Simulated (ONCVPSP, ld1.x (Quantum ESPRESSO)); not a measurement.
**Pseudopotentials across the periodic table**

Generated with ld1.x 7.5 (TM, RRKJ, ultrasoft, PAW), atompaw 4.2 or ONCVPSP 4.0.1. The cutoff is in Ry: for ld1.x and atompaw files where the sum of valence levels is converged to 10 mRy in a Bessel basis, for ONCV files where the hardest occupied wave has 1 mHa per electron of residual kinetic energy. The error is the largest all-electron minus pseudo excitation energy over each file’s own test configurations (ionisations up to +4, promotions, holes and added fractions of an electron), all of which were solved. The labels leave out finer settings (local radius, basis sizes, second energies), which also bear on the numbers. Spin-polarised tests are not counted. The rows are a selection from randomly drawn settings: files with unsolved tests, undetermined cutoffs or missed reference levels are left out.

A true bound ghost makes a file unfit for plane-wave use even where its test errors are small: the radial tests pick states by their node count and pass the ghost by.

| element | potential | cutoff (Ry) | largest error (meV) | bound ghosts |
| --- | --- | --- | --- | --- |
| Li | ONCV, LDA (Perdew-Wang 92), non-relativistic, rc 1.05/0.95/0.95 (spd), local d, core correction no, reference 1s2 2s1, qcut 11.8/8.7/10.6, projectors 2/3/0 | 95 | +577 | none |
| F | ONCV, LDA (Perdew-Zunger), scalar-relativistic, rc 0.80/1.35/1.40 (spd), local smoothed, core correction no, reference 2s2 2p5, qcut 7.2/11.5/8.1, projectors 2/2/1 | 401 | +664 | none |
| As | TM, LDA (PZ), scalar-relativistic, rc 1.30/2.15/1.80 (spd), local smoothed, core correction yes, reference 4s2 4p3 | 45 | -73 | none |
| Se | ONCV, PBEsol, scalar-relativistic, rc 1.45/1.60/1.60 (spd), local smoothed, core correction yes, reference 4s2 4p1, qcut 5/5.1/7, projectors 1/2/2 | 24 | -6.4 | none |
| Sr | ONCV, PBE, scalar-relativistic, rc 2.15/1.95/1.80 (spd), local smoothed, core correction yes, reference 4s2 4p6 5s2, qcut 5.2/6.7/5.2, projectors 2/1/1 | 25 | +26 | none |
| Yb | TM semilocal, PBE, scalar-relativistic, rc 2.50/4.20/3.25 (spd), local p, core correction yes, reference 5d1 6s1.5 6p0.5 | 15 | -36 | none |
| At | ultrasoft, LDA (PZ), scalar-relativistic, rc 2.36/2.00/2.15 (spd), local smoothed, core correction yes, reference 6s2 6p3 | 12 | -135 | none |
| Pu | ONCV, PBE, scalar-relativistic, rc 2.65/2.85/4.00/1.55 (spdf), local f, core correction yes, reference 5f5 6s2 6p6 6d1 7s2, qcut 5.5/6/4.7/9.1, projectors 2/2/2/0 | 74 | -45 | s |

(1) Fill in the row for O: ONCV, revPBE, scalar-relativistic, rc 0.75/1.15/1.05 (spd), local smoothed, core correction yes, reference 2s2 2p2.5, qcut 8.7/14.7/9.8, projectors 1/3/1.

Results:

(1) cutoff 115 Ry, largest error +14 meV, bound ghosts: none.

Cost: 9 timed runs behind this took 1.9 to 13 s of wall time each (median 4.8 s), on one thread (processor not recorded).
